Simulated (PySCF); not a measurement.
First-order multiplets

Geometry:
```csv
atom,x (Å),y (Å),z (Å)
C1,1.348,-0.005,-0.400
C2,-0.120,0.342,-0.311
O3,-0.252,1.578,0.324
C4,-0.904,-0.717,0.454
F5,-0.940,-1.871,-0.217
F6,-2.173,-0.307,0.625
F7,-0.400,-0.960,1.661
H8,1.494,-0.981,-0.881
H9,1.867,0.765,-0.987
H10,1.784,-0.029,0.608
H11,-0.566,0.347,-1.327
H12,-1.189,1.799,0.367
```

[PySCF 2.14.0 with density-fitted response routines: PBE0-D3(BJ)/def2-SVP geometry; KT3/pcSseg-2 with gauge-including orbitals; spin–spin couplings from B3LYP/pcJ-1 (spin–dipole term only in couplings to heteroatoms); averaged over atoms made equivalent by symmetry, fast rotation or ring inversion; relativity neglected; a single conformation; no solvent model]

References, each an isolated molecule treated in the same way: ¹H, ¹³C against TMS; ¹⁹F vs CFCl3.

Spectrometer: 600 MHz for ¹H. First-order analysis; couplings under 1 Hz (under 4 Hz in carbon signals) are ignored, and nearly equal couplings are merged; the smaller ones broaden or split the lines further.

(1) What pattern does H11 show (¹H)?

(2) What pattern does F5/F6/F7 show (¹⁹F)?

(3) What pattern does H8/H9/H10 show (¹H)?

(4) What pattern does C4 show in the proton-coupled ¹³C spectrum?

Results:

(1) A quartet of quartets at δ 4.08: 7.3 Hz to H8/H9/H10 (3 × ¹H, 3 bonds away), 6.7 Hz to F5/F6/F7 (3 × ¹⁹F, 3 bonds away). Lines in Hz from the centre (relative intensity): +21.0 (1), +14.3 (3), +13.7 (3), +7.6 (3), +7.0 (9), +6.4 (3), +0.9 (1), +0.3 (9), -0.3 (9), -0.9 (1), -6.4 (3), -7.0 (9), -7.6 (3), -13.7 (3), -14.3 (3), -21.0 (1). The outer lines are 42.0 Hz apart, the sum of the couplings kept, or 0.070 ppm at this field.

(2) A doublet at δ -115.0: 6.7 Hz to H11 (1 × ¹H, 3 bonds away). Lines in Hz from the centre (relative intensity): +3.4 (1), -3.4 (1). The outer lines are 6.7 Hz apart, the sum of the couplings kept, or 0.012 ppm at this field.

(3) A doublet at δ 1.26: 7.3 Hz to H11 (1 × ¹H, 3 bonds away). Lines in Hz from the centre (relative intensity): +3.6 (1), -3.6 (1). The outer lines are 7.3 Hz apart, the sum of the couplings kept, or 0.012 ppm at this field.

(4) A quartet of quartets at δ 133.7: 347.3 Hz to F5/F6/F7 (3 × ¹⁹F, 1 bond away), 5.3 Hz to H8/H9/H10 (3 × ¹H, 3 bonds away). Lines in Hz from the centre (relative intensity): +528.9 (1), +523.6 (3), +518.3 (3), +513.0 (1), +181.6 (3), +176.3 (9), +171.0 (9), +165.7 (3), -165.7 (3), -171.0 (9), -176.3 (9), -181.6 (3), -513.0 (1), -518.3 (3), -523.6 (3), -528.9 (1). The outer lines are 1057.8 Hz apart, the sum of the couplings kept, or 7.011 ppm at this field.

Exchangeable OH/NH protons stand at their gas-phase positions; hydrogen bonding in a real sample shifts them, mostly to higher δ. Unscaled 3J(H,H) at this level run about 10 % above measured values.

Wall-clock times with 12 atoms in the input: B3LYP/pcJ-1 indirect spin-spin coupling, 32 s; KT3/pcSseg-2 NMR shielding, 48 s. They ran on one thread (processor not recorded). The times give a sense of scale, and aren't a controlled comparison.
